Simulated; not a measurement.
Consider the formal exchange of groups at the Si–O bond: `N[Si]1(O)CO1` + `[AlH3]` → `N[Si]1([AlH2])CO1` + H₂O.

Isolated molecules relaxed with PBE0-D4/def2-TZVP; ΔE leaves out vibrations. CCSD(T)/CBS adds triple-zeta CCSD(T) − MP2 to the extrapolated MP2 energy (def2 sets, frozen cores). This one scheme is used for every species. DFT in def2-TZVPP. Each species was taken in one conformer, which may not be the lowest.

Task: Is it downhill or uphill in electronic energy at CCSD(T)/CBS, and by how much? (An estimate is asked.)

Result: Computed: Uphill: ΔE = +104.4 kJ/mol.

Task: What do these levels give: ωB97M-V, B2PLYP, PBE0, HF/def2-TZVPP, HF/CBS(def2), CCSD/CBS(def2)? (An estimate is asked.)

Result: the program gave: ωB97M-V 114.9, B2PLYP 112.1, PBE0 92.6, HF/def2-TZVPP 137.4, HF/CBS(def2) 138.2, CCSD/CBS(def2) 109.2 kJ/mol.

Largest T1 diagnostic among the species: 0.014.

From PBE to PBE0 (25 % exact exchange), in def2-TZVPP and without D4, ΔE moves by +11.4 kJ/mol. In def2-TZVPP, CCSD(T) changes the Hartree–Fock value by −30.0 kJ/mol (the triples alone add −4.8 kJ/mol) and MP2 changes it by −24.4 kJ/mol.

Wall-clock times of runs on species here (3 to 11 atoms): B97M-V/def2-TZVPP single point (3 runs), 0.55 to 5 s each; CCSD(T)/def2-TZVPP single point (4 runs), 0.3 s to 2.8 min each. They ran on 2 to 4 threads of Arm Neoverse V1 or Intel Xeon Platinum 8375C (where recorded). Some hosts were shared, so the times are rough. The program was a development build.
